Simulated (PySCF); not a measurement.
C5H15NSi2.
Atom-mapped SMILES: `[CH3:1][N:2]([CH3:3])[Si@H:4]1[CH2:5][CH2:6][CH2:7][SiH2:8]1`

NICS = −σ at a ghost point: NICS(0) at the centroid of the ring atoms, NICS(1) 1 Å to either side along the normal of their mean plane, zz for the tensor component along that normal. Level: GIAO PBE0/pcSseg-1 (PySCF, non-relativistic, gas phase) on the PBE0-D3(BJ)/def2-SVP geometry, one conformer.

Ring bond lengths (Å), with Mayer bond orders in brackets: Si4–C5 1.903 (0.90), C5–C6 1.537 (1.03), C6–C7 1.537 (1.02), C7–Si8 1.910 (0.91), Si8–Si4 2.343 (0.92).

Question: What do the NICS probes read (ppm)?

Answer: 
| ring | type | NICS(0) | NICS(1), two faces | NICS(1)zz, two faces | rms pucker (Å) | centre to ring atoms, mean (Å) |
| --- | --- | --- | --- | --- | --- | --- |
| Si4–C5–C6–C7–Si8 | 5-membered ring with 2 Si; formal bonds all single | -3.7 | -3.2 / -4.0 | 0.7 / -2.1 | 0.21 | 1.53 |

Question: What do they say, and how far can they be read as aromaticity?

Answer: 
- Si4–C5–C6–C7–Si8: mean NICS(1)zz -0.7 ppm, near zero. Si4, C5, C6, C7, Si8 have four or more neighbours, and the NICS criterion for π rings isn't applied.

Question: Give the inner angles of the rings and the Hirshfeld charges of the ring atoms.

Answer: 
- Si4–C5–C6–C7–Si8: Si4 93.5° (+0.291 e), C5 108.5° (-0.161 e), C6 112.1° (-0.065 e), C7 108.8° (-0.155 e), Si8 92.7° (+0.227 e); sum 515.7° against 540° for a flat convex ring.

Question: What are the shieldings of the ring atoms and their hydrogens in the same run (means over atoms taken as equivalent)?

Answer: 
```
   atoms                  environment  σ isotropic (ppm)  principal values of the symmetric part, first atom (ppm)
     Si4                  SiH silicon              356.0                                       275.1, 358.4, 434.5
      C5  sp3 carbon bound to silicon              166.5                                       156.0, 159.6, 183.8
      C6              ring CH2 carbon              159.2                                       138.9, 166.0, 172.7
      C7  sp3 carbon bound to silicon              173.2                                       159.2, 167.6, 192.8
     Si8                 SiH2 silicon              422.7                                       395.0, 407.1, 465.9
H on Si4                Si–H hydrogen              26.27                                          22.5, 24.9, 31.4
 H on C5           methylene hydrogen              30.82                                          26.2, 29.9, 36.4
 H on C5           methylene hydrogen              29.78                                          24.4, 28.5, 36.5
 H on C6           methylene hydrogen              30.29                                          25.7, 28.2, 37.0
 H on C6           methylene hydrogen              29.04                                          22.6, 27.5, 37.0
 H on C7           methylene hydrogen              29.98                                          24.4, 27.4, 38.1
 H on C7           methylene hydrogen              30.67                                          26.4, 28.1, 37.5
H on Si8                Si–H hydrogen              27.71                                          24.0, 25.3, 33.8
H on Si8                Si–H hydrogen              27.50                                          24.3, 25.5, 32.7
```

The list is cut; further classes of hydrogen are left out.

Question: How do the values depend on the level or the medium?

Answer: 
```json
{"level": "PBE0/pcSseg-1, gas", "NICS(0), Si4–C5–C6–C7–Si8": "-3.7", "mean NICS(1)zz, Si4–C5–C6–C7–Si8": "-0.7"}
{"level": "wB97X-D/pcSseg-1, gas", "NICS(0), Si4–C5–C6–C7–Si8": "-3.6", "mean NICS(1)zz, Si4–C5–C6–C7–Si8": "-0.4"}
{"level": "PBE0/pcSseg-1, IEF-PCM chloroform", "NICS(0), Si4–C5–C6–C7–Si8": "-3.7", "mean NICS(1)zz, Si4–C5–C6–C7–Si8": "-0.7"}
```

The geometry is the same throughout; the continuum's cavity takes Bondi-type radii × 1.2.

The run took 47 s on one thread, Arm Neoverse V1 (aarch64), no GPU, shared host, and the process peaked at 1.1 GiB of memory. This is the whole shielding run at PBE0/pcSseg-1, SCF included.
